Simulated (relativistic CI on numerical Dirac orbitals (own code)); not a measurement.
## Level scheme of Ts XLVI

Method of calculation: Dirac-Coulomb-Breit CI, orbitals from a KLI potential per configuration, model QED (radiative potential, 1s self-energy scaled to tabulated hydrogen-like ionisation energies up to Z = 110 and extrapolated), unscaled Slater integrals (own radial code, finite nucleus).

Configuration list (outside the closed core [Kr] 4d10 4f14): 5s2 5p6 5d4, 5s2 5p6 5d3 5f, 5s2 5p5 5d5, 5s2 5p6 5d3 5g, 5s2 5p6 5d3 6s, 5s 5p6 5d5, 5s2 5p6 5d2 5f 6s, 5s2 5p6 5d3 6p, 5s 5p6 5d4 5f, 5s2 5p6 5d2 6s2, 5s2 5p6 5d 5f 6s2, 5s2 5p6 5d 5g 6s2, 5s2 5p6 5d 6s2 6p, 5p6 5d6, 5p5 5d7. Double excitations out of closed p, d and f shells are left out; levels of such configurations are missing from the list, as are those of other unlisted configurations, and high levels can miss mixing partners.

The lowest level is 5s2 5p6 5d4 3P_0, with 62 % of that term; Hund's rules for 5s2 5p6 5d4 give 5D with J = 0, of which the calculation keeps J, while another term leads.

```csv
No.,Configuration,Term,J,E (cm⁻¹),%,Lifetime (s),jj configuration (%)
1,5s2 5p6 5d4,3P,0,0,62,,5d3/2^4 (100)
2,5s2 5p6 5d4,5D,1,393187,53,7.21e-07,5d3/2^3 5d5/2 (100)
3,5s2 5p6 5d4,3F,4,432510,27,,5d3/2^3 5d5/2 (100)
4,5s2 5p6 5d4,5D,2,442282,23,1.13e-04,5d3/2^3 5d5/2 (99)
5,5s2 5p6 5d4,3F,3,450908,32,2.15e-02,5d3/2^3 5d5/2 (99)
6,5s2 5p6 5d4,5D,2,811303,61,4.41e-07,5d3/2^2 5d5/2^2 (99)
7,5s2 5p6 5d4,5D,0,813039,68,3.40e-07,5d3/2^2 5d5/2^2 (100)
8,5s2 5p6 5d4,3H,4,825107,41,7.17e-07,5d3/2^2 5d5/2^2 (100)
9,5s2 5p6 5d4,5D,3,828720,47,7.19e-07,5d3/2^2 5d5/2^2 (99)
10,5s2 5p6 5d4,3H,5,842161,65,1.50e-06,5d3/2^2 5d5/2^2 (100)
11,5s2 5p6 5d4,1I,6,853725,57,5.45e-04,5d3/2^2 5d5/2^2 (100)
12,5s2 5p6 5d4,3D,1,855550,47,8.18e-07,5d3/2^2 5d5/2^2 (99)
13,5s2 5p6 5d4,3F,3,862939,45,1.18e-06,5d3/2^2 5d5/2^2 (99)
14,5s2 5p6 5d4,3G,4,869306,50,3.70e-06,5d3/2^2 5d5/2^2 (100)
15,5s2 5p6 5d4,3F,2,872298,34,2.37e-06,5d3/2^2 5d5/2^2 (99)
16,5s2 5p6 5d4,3F,2,909920,55,7.38e-07,5d3/2^2 5d5/2^2 (99)
17,5s2 5p6 5d4,3F,4,925351,64,2.63e-06,5d3/2^2 5d5/2^2 (100)
18,5s2 5p6 5d4,1D,2,964362,54,1.23e-05,5d3/2^2 5d5/2^2 (99)
19,5s2 5p6 5d4,1S,0,1016998,59,3.22e-06,5d3/2^2 5d5/2^2 (98)
20,5s2 5p6 5d4,5D,4,1245166,44,3.73e-07,5d3/2 5d5/2^3 (99)
21,5s2 5p6 5d4,5D,3,1247198,38,3.36e-07,5d3/2 5d5/2^3 (99)
22,5s2 5p6 5d4,3D,1,1261705,42,2.83e-07,5d3/2 5d5/2^3 (99)
23,5s2 5p6 5d4,3G,5,1270499,65,6.63e-07,5d3/2 5d5/2^3 (100)
24,5s2 5p6 5d4,3H,6,1273735,57,8.12e-07,5d3/2 5d5/2^3 (100)
25,5s2 5p6 5d4,3F,2,1291279,45,4.47e-07,5d3/2 5d5/2^3 (99)
26,5s2 5p6 5d4,3D,3,1297959,37,5.83e-07,5d3/2 5d5/2^3 (100)
27,5s2 5p6 5d4,1S,0,1317699,63,7.49e-07,5d3/2 5d5/2^3 (97)
28,5s2 5p6 5d4,3P,1,1339178,85,4.93e-07,5d3/2 5d5/2^3 (100)
29,5s2 5p6 5d4,3F,3,1341639,62,6.68e-07,5d3/2 5d5/2^3 (100)
30,5s2 5p6 5d4,1G,4,1344300,60,6.78e-07,5d3/2 5d5/2^3 (99)
```

Energies count from the lowest computed level; lifetimes are radiative, by E1, M1, E2, M2, E3 decay to levels of this space only; some are left blank where a channel outside the calculation adds to the decay or the decay crosses a small, uncertain gap. Filled j subshells are mostly left out of the jj labels.

The mean weight of the leading LS term, summed over parents, in these 30 levels is 51 %, and that of the leading jj configuration (from the same eigenvectors) 99 %, so jj coupling describes them better and the LS labels are nominal.

At this charge energies of transitions that change n are usually good to better than 1 %, and those within a shell (Δn = 0) to a few per cent.

LS names give the leading component of a level, which can be under half, so a name can repeat, a term be missing and a line seem to break the LS rules.

Time and hardware: the calculation behind this took 3 s on one thread of Arm Neoverse N1. The host was shared with other jobs, which can slow a run.
